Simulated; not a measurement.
All-electron atom: the copper ion Cu2+ in [Ar] 3d9 (the NIST ground configuration).

Calculated with a radial shooting solver on a logarithmic mesh with Libxc functionals: non-relativistic Kohn-Sham, exchange-only LDA, spin-polarised, spherical densities, point nucleus; open shells are filled with parallel spins first.

Energy parts (hartree):
total: -1634.22436
kinetic: 1634.22436
electron-nucleus: -3894.17886
Hartree: 686.89697
exchange: -61.16682

Orbitals (lengths in bohr, moments of r in powers of bohr):
\begin{tabular}{lrrr}
orbital & occ. & eigenvalue (hartree) & <1/r> \\ \hline
1s up & 1 & -321.6410 & 28.47 \\
1s down & 1 & -321.6407 & 28.47 \\
2s up & 1 & -39.03399 & 6.178 \\
2s down & 1 & -39.00836 & 6.181 \\
2p up & 3 & -34.36814 & 6.149 \\
2p down & 3 & -34.34879 & 6.151 \\
3s up & 1 & -4.95927 & 1.964 \\
3s down & 1 & -4.91307 & 1.962 \\
3p up & 3 & -3.50737 & 1.838 \\
3p down & 3 & -3.46201 & 1.835 \\
3d up & 5 & -1.06985 & 1.465 \\
3d down & 4 & -1.02793 & 1.455 \\
\end{tabular}

The highest occupied level is 3d down at -27.972 eV. For comparison, the ionisation energy in NIST's Atomic Spectra Database is 36.84 eV (measured). In exact Kohn-Sham theory the highest level is minus the ionisation energy, but local and semilocal functionals leave it too shallow, through self-interaction and a potential that decays too fast; potentials with the right tail come closer. The electron density at the nucleus is 1.656e+04 e/bohr^3. The spin density at the nucleus is -0.2681 e/bohr^3 (1s -0.0259, 2s -0.5422, 3s 0.3000), a Fermi contact field of -14.1 T. The density falls to 0.001 e/bohr^3 at r = 2.94 bohr. Summed over all electrons, <r^2> = 15.74 bohr^2, which gives a Langevin (diamagnetic) susceptibility term of -12.5 x 10^-6 cm^3/mol. Virial ratio -V/T = 2.00000. Spin moment in Bohr magnetons: 1.

The run behind this took 0.09 s of wall time on one thread (processor not recorded).
